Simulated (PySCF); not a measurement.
In(H)(OH)2(NH3) (H₆InNO₂), SMILES N.[OH][InH][OH] (of its parts, which are bonded in the computed structure), neutral, multiplicity 1.

Coordinates come from a B3LYP-D3(BJ)/def2-SVP optimisation. The structure was generated by enumeration; whether it is a known compound was not checked. The def2 effective core potentials stand for the cores of In; spin–orbit coupling is left out. The values are those of a single conformer.

Two levels are set side by side: TDDFT-PBE/def2-SVPD (PySCF) and TDDFT-PBE0/def2-SVPD (PySCF). Vertical, same geometry. The lowest singlet is HOMO→LUMO 95 % with PBE and HOMO→LUMO 76 % with the other functional; states are paired by order. Differences are taken from unrounded values.

```
quantity                              TDDFT-PBE
------------------------------------  ---------
lowest singlet excitation (eV)             4.76
lowest triplet excitation (TDA) (eV)       4.47
```

### Question
These are the TDDFT-PBE values. What does TDDFT-PBE0 give? (The exact figures need the calculation; the answer reports its results.)

### Answer

| quantity | TDDFT-PBE0 | TDDFT-PBE minus TDDFT-PBE0 |
|---|---|---|
| lowest singlet excitation (eV) | 5.73 | -0.97 |
| lowest triplet excitation (TDA) (eV) | 5.25 | -0.78 |

Functionals without exact exchange tend to place singlet excitations lower, as here. Differences between two approximate levels are no errors against the true value.

Rough cost on one machine, each run with all the roots and properties that it gave: TDDFT-PBE0 against TDDFT-PBE about 3 times.
